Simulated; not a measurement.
**Energy profile**

The step: C₂H₆BFO ([CH3][CH2][B]([OH])[F]) → C₂H₆ (CC) + BOF; bonds formed: C2–H5; bonds broken: B1–C2, O4–H5 (atoms numbered as in the saddle structure below).

B1  (-0.421, -0.172, 1.440)
C2  (0.614, 0.140, -0.019)
C3  (-0.227, -0.130, -1.257)
O4  (-0.569, 0.871, 2.158)
H5  (0.174, 0.921, 0.945)
F6  (-0.815, -1.436, 1.424)
H7  (1.344, -0.643, 0.205)
H8  (1.229, 1.042, -0.164)
H9  (-0.949, 0.672, -1.422)
H10  (0.400, -0.202, -2.148)
H11  (-0.780, -1.065, -1.161)
(Å)

Electronic energies by CCSD(T) at an estimated basis limit (MP2 extrapolated from triple and quadruple zeta, plus CCSD(T) − MP2 in triple zeta), on PBE0-D4/def2-TZVP structures; C2H6BFO, singlet; no counterpoise correction. Computed with an electronic-structure code (basis: def2-TZVPP and def2-QZVPP); correlated methods freeze the cores. Extrapolation: Hartree–Fock as exp(−7.88 √X), correlation as X^−2.97.

Q: Give the profile in kJ/mol, counted from the start structure. (To be estimated.)

A: Computed:
```
                                                                                                                             point  kJ/mol
                                                                                                                   start structure     0.0
                                                                                                                            saddle   280.1
                                                                                                                     end structure   107.8
separated: BOF (linked as [O][B][F]; B1, O4, F6; singlet) + C2H6 (linked as [CH3][CH3]; C2, C3, H5, H7, H8, H9, H10, H11; singlet)   113.6
```

No T1 diagnostic of these runs exceeds 0.016.

For scale, one of the runs: CCSD(T)/def2-TZVPP, 239 basis functions, launched by `dft run in.yaml --threads 4 --pin off --events-out ev --progress --plain --max-ram 9574MiB`. Time: 2 min of wall clock on 4 CPU threads of an Arm Neoverse V2; the host was shared. Peak host memory: 4.9 GiB.
